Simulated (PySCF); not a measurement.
Several structures and their simulated spectra, in scrambled order.

A. SMILES C(C(=C)C)CC(F)(F)F
B. isoxazole (SMILES c1cnoc1)
C. `C=Cc1cc(F)c[nH]1`

Spectrum 1. ¹H NMR (500 MHz, computed): δ 6.93 (br s, 1H), 6.64 (m, 1H), 6.40 (m, 1H), 6.28 (m, 1H), 5.89 (m, 1H), 5.32 (m, 1H). ¹³C{¹H} NMR (computed): δ 163.6 (C), 133.7 (CH), 131.6 (C), 115.7 (CH2), 105.1 (CH), 98.6 (CH).

Spectrum 2. ¹H NMR (500 MHz, computed): δ 5.22 (m, 1H), 5.18 (m, 1H), 2.37 (t, 2H), 2.13 (m, 2H), 1.87 (s, 3H). ¹³C{¹H} NMR (computed): δ 152.6 (C), 136.1 (C), 119.5 (CH2), 39.2 (CH2), 36.5 (CH2), 24.2 (CH3).

Spectrum 3. ¹H NMR (500 MHz, computed): δ 8.68 (d, J = 1.8 Hz, 1H), 8.38 (d, J = 2.1 Hz, 1H), 6.55 (t, J = 2.0 Hz, 1H). ¹³C{¹H} NMR (computed): δ 164.8 (CH), 152.8 (CH), 110.7 (CH).

One conformer, fast rotation and ring inversion assumed for equivalent nuclei, non-relativistic, no solvent. Coordinates at the GFN2-xTB level; PBE0/pcSseg-1 with gauge-including orbitals; B3LYP/pcJ-1 coupling constants; PySCF 2.14.0 with density-fitted response routines.

δ = σ(ref) − σ, references computed at the same level: TMS for ¹H (σ = 31.72 ppm), ¹³C (σ = 186.93 ppm). Multiplet labels drop J under 1 Hz and among equivalent protons, and merge close values. Unscaled 3J(H,H) run several per cent high. Splittings of carbon signals by F and P are missing where no couplings were computed. Where no couplings were computed, multiplicities follow the n + 1 count of equivalent neighbours, and m marks all less simple cases (inequivalent or close neighbours, rings, F or P nearby). Shifts are as computed. Against solution values, carbons near 30 ppm lie about +3 ppm off and those near 130 ppm about +5 ppm (rms about the fit 2.1 ppm; single classes can miss by 10 ppm). Of 1328 compounds with measured shifts, 309 miss one by over three times the rms of a fit or turn the order of signals round; such compounds aren't used in these exercises. Signals without a measured value on file couldn't be tested in this way; 1H shifts scatter by 0.2 ppm about their fit, and single ones miss by 0.5 ppm. OH and NH positions are gas-phase values without hydrogen bonding to other molecules.

Problem. Which spectrum belongs to which compound?

Solution. 1–C, 2–A, 3–B.

- Spectrum 1 (C): 6 ¹³C signals; δC 163.6 is an aromatic carbon bearing fluorine; δC 133.7 is an alkene CH.
- Spectrum 2 (A): 6 ¹³C signals; δC 152.6 is a fully substituted alkene carbon; δC 136.1 is a CF3 carbon.
- Spectrum 3 (B): 3 ¹³C signals; δC 152.8 is an aromatic CH next to a ring nitrogen; δH 8.68 is the hydrogen on an aromatic CH next to the ring oxygen.

Wall times: PBE0/pcSseg-1 NMR shielding (3 runs, 8 to 18 atoms), 5.2 to 45 s each; B3LYP/pcJ-1 indirect spin-spin coupling (8 atoms), 16 s. They ran on one thread of Arm Neoverse V2 or Intel Xeon Platinum 8488C (where recorded). This isn't a like-for-like benchmark. Some hosts were shared with other jobs, which can slow a run.
